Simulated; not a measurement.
Cost and result for the atomization energy of `C[SiH](N)[SeH]` (11 atoms, 10 bonds).

```xyz
11

C     0.7536    1.0180   -0.8147
Si   -0.4025   -0.1449    0.0644
N     0.0821   -0.2265    1.7029
Se   -0.2900   -2.3012   -0.6958
H     1.7867    0.6742   -0.7307
H     0.6849    2.0266   -0.3959
H     0.4977    1.0759   -1.8747
H    -1.8104    0.2821   -0.1828
H     0.5139    0.5615    2.1561
H    -0.3724   -0.8408    2.3575
H    -1.4437   -2.1250   -1.5864
```

Total charge 0; spin multiplicity 1. Correlated methods include outer-core shells of Se, which these sets cover unevenly. Scalar relativity is left out up to krypton. The geometry is a stationary point of PBE0-D4/def2-TZVP. It is one conformer, not always the lowest. Program: an electronic-structure code. All runs use 4 threads of an Arm Neoverse V2 on a shared host. Times are those of one run each, without the atoms' runs, and a repeat can differ threefold. Electronic energies, without spin–orbit coupling; frozen cores. CCSD(T)/CBS adds CCSD(T) − MP2 in def2-TZVPP to the MP2 limit, and its time is that of the two runs behind it. T1 = 0.009. With those shells the extrapolation isn't a true limit. B3LYP takes the VWN-RPA correlation (the form of Gaussian; ORCA's B3LYP/G).

CCSD(T)/CBS is a level of theory with its own doubt, some kJ/mol a heavy atom from the limit and from the frozen cores, so smaller differences don't rank the functionals.

```csv
level,functions,wall time,atomization (kJ/mol),difference from CCSD(T)/CBS,per bond
PBE-D4/def2-TZVPP (with forces),250,2.3 s,3762.5,21.2,2.1
PBE0-D4/def2-TZVPP,250,3.1 s,3717.6,-23.7,-2.4
r2SCAN-D4/def2-TZVPP (with forces),250,4.3 s,3726.3,-15.0,-1.5
B3LYP-D4/def2-TZVPP (with forces),250,4.8 s,3733.0,-8.3,-0.8
B2PLYP/def2-TZVPP,250,5.5 s,3682.1,-59.2,-5.9
ωB97X-V/def2-TZVPP,250,8 s,3747.6,6.3,0.6
ωB97M-V/def2-TZVPP (with forces),250,11 s,3736.2,-5.1,-0.5
MP2/def2-QZVPP,483,23 s,3714.6,-26.7,-2.7
CCSD(T)/def2-TZVPP,250,2.7 min,3629.9,-111.4,-11.1
CCSD(T)/CBS(def2),–,3 min,3741.3,0.0,0.0
```

From PBE to PBE0 (25 % exact exchange), in def2-TZVPP and without D4, the atomization energy moves by −41.3 kJ/mol: exact exchange takes away binding that semilocal exchange gives to molecules. The D4 term adds +39.5 kJ/mol with B3LYP and +20.7 kJ/mol with PBE0; it sums over pairs of atoms, weighted by their polarisabilities, and B3LYP, whose exchange is more repulsive, gets the larger term. In def2-TZVPP, CCSD(T) changes the Hartree–Fock value by +937.9 kJ/mol (the triples alone add +47.9 kJ/mol) and MP2 changes it by +956.9 kJ/mol; breaking electron pairs costs correlation energy, which Hartree–Fock lacks.

For some Ge, Se and Sn compounds the MP2-based and the directly extrapolated limit differ by 10 to 25 kJ/mol.
